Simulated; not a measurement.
# Two structures, one formula

The two ends of one reaction step of CH6GaNO, closed shell (PBE0-D4/def2-TZVP).

A:

```json
{"atom": "Ga1", "x (Å)": "-0.1100", "y (Å)": "0.8080", "z (Å)": "0.6647"}
{"atom": "N2", "x (Å)": "1.4400", "y (Å)": "-0.4326", "z (Å)": "-0.0573"}
{"atom": "O3", "x (Å)": "-1.2844", "y (Å)": "-0.6898", "z (Å)": "0.4810"}
{"atom": "C4", "x (Å)": "-1.5192", "y (Å)": "0.2762", "z (Å)": "-0.5290"}
{"atom": "H5", "x (Å)": "1.8555", "y (Å)": "-0.1864", "z (Å)": "-0.9472"}
{"atom": "H6", "x (Å)": "0.3997", "y (Å)": "1.4040", "z (Å)": "1.9973"}
{"atom": "H7", "x (Å)": "0.8341", "y (Å)": "-1.2454", "z (Å)": "-0.1763"}
{"atom": "H8", "x (Å)": "2.1784", "y (Å)": "-0.6618", "z (Å)": "0.5974"}
{"atom": "H9", "x (Å)": "-2.4903", "y (Å)": "0.7763", "z (Å)": "-0.4768"}
{"atom": "H10", "x (Å)": "-1.3037", "y (Å)": "-0.0485", "z (Å)": "-1.5536"}
```

B:

| atom | x (Å) | y (Å) | z (Å) |
| --- | --- | --- | --- |
| Ga1 | 0.2948 | 0.3466 | 1.2890 |
| N2 | 1.6257 | -0.5794 | 0.4811 |
| O3 | -1.1561 | 0.6500 | 0.2910 |
| C4 | -1.2570 | 0.1997 | -1.0322 |
| H5 | -0.4787 | 0.6238 | -1.6818 |
| H6 | 0.3205 | 0.8795 | 2.7390 |
| H7 | 1.5808 | -0.9148 | -0.4656 |
| H8 | 2.4948 | -0.8173 | 0.9259 |
| H9 | -2.2266 | 0.5068 | -1.4367 |
| H10 | -1.1982 | -0.8949 | -1.1097 |

Computed with an electronic-structure code (basis: def2-TZVPP); correlated methods freeze the cores. Filled d shells of the heavier atoms are correlated. The def2 sets are not built for correlating such inner shells, so the correlated values are less sure here. B3LYP uses VWN-RPA correlation.

(1) Which structure is lower at CCSD(T), and by how much? (To be estimated.)

No T1 diagnostic of these runs exceeds 0.016.

Results:

(1) By the calculation: B, by 34.90 kcal/mol (electronic energy, against the other). By their contacts, A is CH₆GaNO ([NH3][GaH]1[CH2][O]1) and B is CH₆GaNO ([CH3][O][GaH][NH2]).

All methods give the same order:

```tsv
method	E(B) − E(A) (kcal/mol)
SPW92	-28.06
PBE-D4	-29.91
BLYP-D4	-33.18
r2SCAN-D4	-32.31
B97M-V	-33.31
PBE0-D4	-33.51
B3LYP-D4	-35.88
r2SCAN0-D4	-34.99
BHLYP-D4	-40.18
CAM-B3LYP-D4	-37.95
wB97X-V	-37.01
wB97M-V	-35.22
B2PLYP	-36.10
PBE-QIDH	-35.71
RPA on PBE	-33.69
HF	-47.74
MP2	-35.08
CCSD	-37.21
CCSD(T)	-34.90
```

Labels in which every atom is bracketed show which atoms are joined, not bond orders.

For scale, one of the runs: CCSD(T)/def2-TZVPP, 225 basis functions, launched by `dft run in.yaml --threads 4 --pin off --events-out ev --progress --plain --max-ram 9574MiB`. Time: 2.3 min of wall clock on 4 CPU threads of an Arm Neoverse V1; the host was shared. Peak host memory: 3.8 GiB.
